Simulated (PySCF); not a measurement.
Zero-point energy (kcal/mol) of eight silicon and germanium compounds: PBE-D3(BJ) beside B3LYP-D3(BJ), computed with PySCF for isolated molecules in the bases named; differences from unrounded values. The eight are the first of their class met in an unordered collection, after screening for sound electronic states; none was chosen by its value. Each level has its own optimised geometry.

```tsv
molecule	basis	B3LYP-D3(BJ)	PBE-D3(BJ)	difference
C₂H₆F₂OSi, SMILES COC(F)(F)[SiH3]	def2-SVP	49.65	48.06	-1.59
Ge(F)(Br)(OH)2 (BrFGeH2O2), SMILES [OH][Ge]([OH])([F])[Br]	def2-SVP	19.09	18.55	-0.54
C2H9NSi3, SMILES [SiH2]1C=NC[Si@@H]1[SiH3]	def2-SVP	62.28	60.29	-1.99
C₂H₉NOSi₂, SMILES C[SiH2]/N=C\[SiH2]O	def2-SVP	66.66	64.69	-1.97
C2H5FO2Si, SMILES C[Si@H](F)C(=O)O	def2-SVP	45.64	44.31	-1.33
Si(F)(OH)(NH2)2 (FH5N2OSi), SMILES N[Si](N)(O)F	def2-SVP	43.72	42.73	-0.99
Ge(H)3(OSiH3) (GeH₆OSi), SMILES [O]([SiH3])[GeH3]	def2-SVP	33.03	32.00	-1.03
C2H6F2OSi, SMILES COC[SiH](F)F	def2-SVP	53.04	51.46	-1.58
```

PBE-D3(BJ) lies below B3LYP-D3(BJ) in 8 and above it in 0 of the eight; the mean signed difference is -1.38 and the largest -1.99 kcal/mol.
